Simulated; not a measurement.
GaH2(nPr) (C₃H₉Ga). The state is a singlet with charge 0. Geometry PBE0-D4/def2-SVP; atoms count from 1.

Cartesian coordinates in Å:
```
C -0.6566 -0.4475 -0.2429
C 0.5706 0.3773 0.1643
C 1.4208 0.8165 -1.0213
Ga -1.7469 -0.9949 1.3147
H -1.5159 -2.3887 2.0155
H -2.8300 -0.0179 1.9146
H -1.2854 0.1435 -0.9316
H -0.3331 -1.3454 -0.7970
H 1.2025 -0.2034 0.8607
H 0.2535 1.2730 0.7287
H 0.8351 1.4377 -1.7181
H 2.2956 1.4044 -0.7010
H 1.7897 -0.0545 -1.5865
```

Another isomer (singlet) lies 0.82 eV lower at PBE0-D4/def2-TZVP; other spin states weren't run for this one.

Question: Estimate the Mulliken populations from the PBE0/def2-TZVP orbitals of the program.

Answer: 
| atom | charge (e) |
| --- | --- |
| C1 | -0.35 |
| C2 | -0.22 |
| C3 | -0.36 |
| Ga4 | 0.29 |
| H5 | -0.09 |
| H6 | -0.09 |
| H7 | 0.12 |
| H8 | 0.12 |
| H9 | 0.11 |
| H10 | 0.11 |
| H11 | 0.11 |
| H12 | 0.12 |
| H13 | 0.11 |
Mulliken values depend strongly on the basis.

Question: And the Mayer bond orders between heavy atoms (over 0.3)?

Answer: C1–C2 1.01 (1.53 Å); C1–Ga4 0.94 (1.98 Å); C2–C3 1.00 (1.52 Å).
